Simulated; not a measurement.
Reactions of CH₇BGeO₂, SMILES `O[BH][GeH2][CH2]O`.

Program: an electronic-structure code. Geometries: PBE0-D4/def2-TZVP. ΔE: electronic, gas phase. CCSD(T)/CBS adds triple-zeta CCSD(T) − MP2 to the extrapolated MP2 energy (def2 sets, frozen cores). This one scheme is used for every species. For Ge outer-core shells are correlated without core-valence functions, which leaves a few kJ/mol of doubt a bond. Scalar relativity is left out up to krypton. One conformer a species, not always the lowest.

(1) Order these by ΔE at CCSD(T)/CBS, lowest first. (An estimate is asked.)
A. `O[BH][GeH2][CH2]O` + `CC[SiH3]` → `OCCC[SiH3]` + `O[BH][GeH3]`
B. `O[BH][GeH2][CH2]O` + `CCO` → `CCOBO` + `O[CH2][GeH3]`
C. `O[BH][GeH2][CH2]O` + `[CH3][AlH][SiH3]` → `[CH3][AlH][BH]O` + `O[CH2][GeH2][SiH3]`
D. `O[BH][GeH2][CH2]O` + `CC(=N)S` → `CC(=N)SBO` + `O[CH2][GeH3]`
E. `O[BH][GeH2][CH2]O` + `N[Si](F)(F)Cl` → `OB[Si](F)(F)Cl` + `[NH2][GeH2][CH2]O`
F. `O[BH][GeH2][CH2]O` + `N=C(N)[SiH3]` → `N=C(N)BO` + `O[CH2][GeH2][SiH3]`
G. `O[BH][GeH2][CH2]O` + `F[SiH2][AlH2]` → `OB[SiH](F)[AlH2]` + `O[CH2][GeH3]`
H. `O[BH][GeH2][CH2]O` + `NCS[SiH3]` → `[NH2][GeH2][CH2]O` + `OBCS[SiH3]`

Largest T1 diagnostic: 0.014, for `N=C(N)BO`.

## Answers

(1) B (-154.2 kJ/mol), H (-109.6 kJ/mol), D (-79.5 kJ/mol), F (-56.6 kJ/mol), A (-0.3 kJ/mol), G (+9.2 kJ/mol), C (+22.2 kJ/mol), E (+71.9 kJ/mol).

Wall times of runs on species here (7 to 15 atoms): PBE0-D4/def2-TZVP relaxation (21 runs), 8 s to 4.4 min each on 2 to 4 threads, plus one NVIDIA H100 GPU for one of the runs; PBE0-D4/def2-TZVP vibrational analysis (13 runs), 47 s to 5.4 min each on 2 to 4 threads. They ran on various AMD EPYC, Arm Neoverse and Intel Xeon processors (where recorded). Some hosts and some GPUs were shared, and the program was a development build.
